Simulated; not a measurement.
Reactions of `C[C]([GeH3])=[Se]`.

Isolated molecules relaxed with PBE0-D4/def2-TZVP; ΔE leaves out vibrations. CCSD(T)/CBS adds triple-zeta CCSD(T) − MP2 to the extrapolated MP2 energy (def2 sets, frozen cores). This one scheme is used for every species, atoms too. No spin–orbit coupling; open shells (•) take unrestricted orbitals. Spin–orbit coupling would lower the free atoms: a little for C; clearly for Ge, Se. Elements past krypton have def2 core potentials. Bonds to Ge, Se, W are less sure, by a few kJ/mol each and by 10 to 20 or more in all where they break to atoms, as the def2 sets lack core-valence functions. Scalar relativity is left out up to krypton. One conformer a species, not always the lowest.

Q: Order these by ΔE at CCSD(T)/CBS, lowest first. (Estimate.)
A. `C[C]([GeH3])=[Se]` + `CO[SiH2]S` → `CO[SiH2]SC` + `[GeH3][CH]=[Se]`
B. `C[C]([GeH3])=[Se]` → `C=C[Se][GeH3]`
C. `C[C]([GeH3])=[Se]` → 2 C• + Ge• + 6 H• + Se•
D. `C[C]([GeH3])=[Se]` + H₂S → `CC(S)=[Se]` + GeH₄
E. `C[C]([GeH3])=[Se]` + `[OH][W]([F])(=[S])=[S]` → `C[O][W]([F])(=[S])=[S]` + `[GeH3][CH]=[Se]`
F. `C[C]([GeH3])=[Se]` + H₂ → `CC=[Se]` + GeH₄
G. `C[C]([GeH3])=[Se]` → `CC=[Se]` + `[GeH2]`
H. `C[C]([GeH3])=[Se]` → `[CH3][GeH2][CH]=[Se]`

A: B (-0.57 eV), F (-0.31 eV), H (-0.16 eV), D (+0.02 eV), A (+0.28 eV), E (+0.64 eV), G (+1.65 eV), C (+34.26 eV).

Largest T1 diagnostic: 0.022, for `[OH][W]([F])(=[S])=[S]`.

Wall times of runs on species here (2 to 13 atoms): PBE0-D4/def2-TZVP relaxation (14 runs), 0.15 to 57 s each on 2 to 8 threads, plus one NVIDIA H100 GPU for 3 of the runs; PBE0-D4/def2-TZVP vibrational analysis (12 runs), 0.15 s to 5 min each on 2 to 8 threads, plus one NVIDIA H100 GPU for 3 of the runs. They ran on various AMD EPYC and Arm Neoverse processors (where recorded). Some hosts and some GPUs were shared, and the program was a development build.
